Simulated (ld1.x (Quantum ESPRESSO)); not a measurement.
Cutoff test, terbium (Tb), RRKJ

- Element: Tb
- Generator: ld1.x (Quantum ESPRESSO) 7.5
- Type: norm-conserving RRKJ (Kleinman–Bylander form)
- Functional: PBE
- Relativity: scalar-relativistic
- Frozen core: [Kr] 4d10
- Valence charge: 19
- Reference configuration: 4f9 5s2 5p6 5d0 6s2 6p0
- Partial waves: 5p (bound): rc 2.16 bohr; 5d (bound, empty): rc 2.70 bohr; 4f (bound): rc 1.35 bohr; 5s (bound): rc 1.55 bohr
- Local potential: the s channel
- Core correction: Bessel-smoothed model core inside 1.30 bohr

Occupied shells without a wave of their own: 6s. They enter only through the test configuration that unscreens the potential, and ld1.x also counts them in the model core charge.

The pseudo-atom Hamiltonian at the reference potential is diagonalised in spherical Bessel functions j_l(qr) that vanish at 20 bohr, with q² up to the cutoff. All-electron valence levels (Ry): 5p -1.8249, 6p -0.0861, 5d -0.0956, 4f -0.2226, 5s -3.4900, 6s -0.2723.

**Question.** How do the lowest levels (Ry) of each channel move with the cutoff, and are there ghosts?

**Answer.**

```
cutoff (Ry)     p #1     p #2     d #1     f #1     s #1     s #2  Σ f·Δε (mRy)
          8  -1.7394  -0.0798  -0.0665   0.0939  -3.0385  -0.2400        4343.2
         15  -1.8189  -0.0861  -0.0944   0.0939  -3.3031  -0.2585        3300.2
         21  -1.8217  -0.0863  -0.0955   0.0939  -3.4437  -0.2735        2972.2
         35  -1.8248  -0.0869  -0.0956   0.0939  -3.4663  -0.2775        2899.9
         45  -1.8249  -0.0869  -0.0956   0.0939  -3.4764  -0.2779        2878.7
         60  -1.8249  -0.0869  -0.0956   0.0939  -3.4881  -0.2789        2853.0
         90  -1.8249  -0.0869  -0.0956  -0.0071  -3.4893  -0.2791        1941.3
        110  -1.8249  -0.0869  -0.0956  -0.2123  -3.4899  -0.2791          93.8
        160  -1.8249  -0.0869  -0.0956  -0.2220  -3.4900  -0.2791           5.9
        200  -1.8249  -0.0869  -0.0956  -0.2224  -3.4900  -0.2791           2.1
        300  -1.8249  -0.0869  -0.0956  -0.2226  -3.4900  -0.2791           0.2
        400  -1.8249  -0.0869  -0.0956  -0.2227  -3.4900  -0.2791           0.0
```

Result: no extra level below or beside the all-electron valence levels (p, d, f, s tested); 10 mRy is reached at 160 Ry and 1 mRy at 230 Ry.

ld1.x takes every shell without a wave as core, so the model core holds the 6s electrons as well and exchange and correlation see them twice. This cancels in the reference configuration, but the file is broken for other ones, and its errors say nothing about a proper core correction. Its largest configuration-test error is -1143 meV.

The calculation behind this took 2.4 s of wall time on one thread (processor not recorded).
